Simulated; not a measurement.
Reactions of `N[SiH2]C(F)[SiH3]`.

Gas-phase electronic energies from the program, PBE0-D4/def2-TZVP geometries. CCSD(T)/CBS is the MP2 limit (def2-TZVPP, def2-QZVPP) plus CCSD(T) − MP2 in def2-TZVPP, frozen cores. This one scheme is used for every species. def2 core potentials past Kr. For Ge, In, Mg, Te outer-core shells are correlated without core-valence functions, which leaves a few kJ/mol of doubt a bond. Scalar relativity is left out up to krypton. Each species was taken in one conformer, which may not be the lowest.

Q: Order these by ΔE at CCSD(T)/CBS, lowest first. (An estimate is asked.)
A. `N[SiH2]C(F)[SiH3]` + `O[SiH2][SiH3]` → `N[SiH2][SiH2][SiH3]` + `OC(F)[SiH3]`
B. `N[SiH2]C(F)[SiH3]` + `[OH][MgH]` → `[MgH][O][SiH3]` + `N[SiH2]CF`
C. `N[SiH2]C(F)[SiH3]` + `[NH2][In]([OH])[SH]` → `[NH2][In]([SH])[O][SiH3]` + `N[SiH2]CF`
D. `N[SiH2]C(F)[SiH3]` + H₂Te → `N[SiH2][TeH]` + `FC[SiH3]`
E. `N[SiH2]C(F)[SiH3]` + CH₃OH → `OCC(F)[SiH3]` + `N[SiH3]`
F. `N[SiH2]C(F)[SiH3]` + `S[S][GeH3]` → `N[SiH2]SS` + `F[CH]([SiH3])[GeH3]`
G. `N[SiH2]C(F)[SiH3]` + H₂ → `N[SiH2]CF` + SiH₄
H. `N[SiH2]C(F)[SiH3]` + `O=CO` → `O=CO[SiH3]` + `N[SiH2]CF`

A: B (-1.37 eV), C (-1.22 eV), H (-0.93 eV), D (-0.76 eV), G (-0.31 eV), F (-0.13 eV), E (+0.08 eV), A (+1.29 eV).

Largest T1 diagnostic: 0.016, for `O=CO`.

Wall times of runs on species here (2 to 13 atoms): PBE0-D4/def2-TZVPP single point (22 runs), 0.05 to 15 s each; PBE0-D4/def2-TZVP vibrational analysis (17 runs), 0.15 s to 3.4 min each. They ran on 2 to 4 threads of various AMD EPYC, Arm Neoverse and Intel Xeon processors (where recorded). Some hosts were shared, so the times are rough. The program was a development build.
